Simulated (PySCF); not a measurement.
Isomers of C2H3ClCuN (singlet state). Method: PBE0-D3(BJ)/def2-SVP geometry optimisation, gas phase in PySCF 2.14.0. Energies are electronic, without zero-point or thermal terms, for one conformer each. No frequencies were run at this level. Point groups hold within 0.08 Å.

Question: Rank from lowest to highest electronic energy at this level (kcal/mol).
A. `C[N+]#[C-]->[Cu][Cl]` (Cu(CNMe)Cl)
B. Cu(NCMe)Cl, `CC#[N]->[Cu][Cl]`

Answer: B (0.0), A (11.9).

| SMILES | E (Eh) | E rel (kcal/mol) | dipole (D) | point group | A, B, C (MHz) |
| --- | --- | --- | --- | --- | --- |
| CC#[N]->[Cu][Cl] | -2232.53037 | 0.0 | 10.98 | C3v | 156177, 848.2, 848.2 |
| C[N+]#[C-]->[Cu][Cl] | -2232.51137 | 11.9 | 10.14 | C3v | 156233, 845.5, 845.4 |

Question: How do the relative energies change in single points at B3LYP/pcSseg-1 (pcSseg-2 on Cu) (no added dispersion term) on the same geometries?

Answer: 
| SMILES | PBE0-D3(BJ)/def2-SVP (kcal/mol) | B3LYP/pcSseg-1 (pcSseg-2 on Cu) (kcal/mol) | shift |
| --- | --- | --- | --- |
| CC#[N]->[Cu][Cl] | 0.0 | 0.0 | 0.0 |
| C[N+]#[C-]->[Cu][Cl] | 11.9 | 13.1 | +1.2 |

Each column counts from its own lowest isomer. The order is unchanged; the largest shift is 1.2 kcal/mol.

Wall times with 8 atoms in the input: B3LYP/pcSseg-1 Cu:pcSseg-2 NMR shielding (2 runs), 14 to 15 s each; PBE0-D3(BJ)/def2-SVP geometry optimisation (2 runs), 34 s each. They ran on one thread of Arm Neoverse V1 or Arm Neoverse V2. The times give a sense of scale, and aren't a controlled comparison. The hosts were shared, so the times are rough.
